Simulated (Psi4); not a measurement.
MP2, SCS-MP2 and SOS-MP2 from spin components

System: allene (C3H4), singlet, geometry from GFN2-xTB. Level: MP2/def2-SVP run with Psi4. Sums are taken with unrounded values, so a last digit can differ.

Here is a job for Psi4.
```
memory 2 GB

molecule mol {
0 1
C    -0.000000   -0.000000    0.000000
C    -0.024285   -0.007976    1.293233
C     0.024285    0.007976   -1.293233
H    -0.022800    0.905211    1.866297
H    -0.047072   -0.928159    1.854534
H     0.951478   -0.000770   -1.843280
H    -0.881606    0.023718   -1.877551
}

set {
  basis def2-svp
  reference rhf
  freeze_core true
}

energy('mp2')
print_variables()
```

It gave an SCF energy of -115.777998 Eh, a same-spin correlation energy of -0.091294 Eh and an opposite-spin one of -0.298247 Eh.

**Question.** Work out the MP2, SCS-MP2 (6/5 and 1/3) and SOS-MP2 (1.3 and 0) correlation and total energies.

**Answer.** MP2: -0.298247 + (-0.091294) = -0.389541 Eh, total -116.167539 Eh, as the program printed. SCS-MP2: 1.2 × (-0.298247) + (-0.091294)/3 = -0.388328 Eh, total -116.166326 Eh. SOS-MP2: 1.3 × (-0.298247) = -0.387722 Eh, total -116.165720 Eh. Opposite spins carry 77 % of the MP2 correlation; same-spin pairs are already kept apart by exchange.
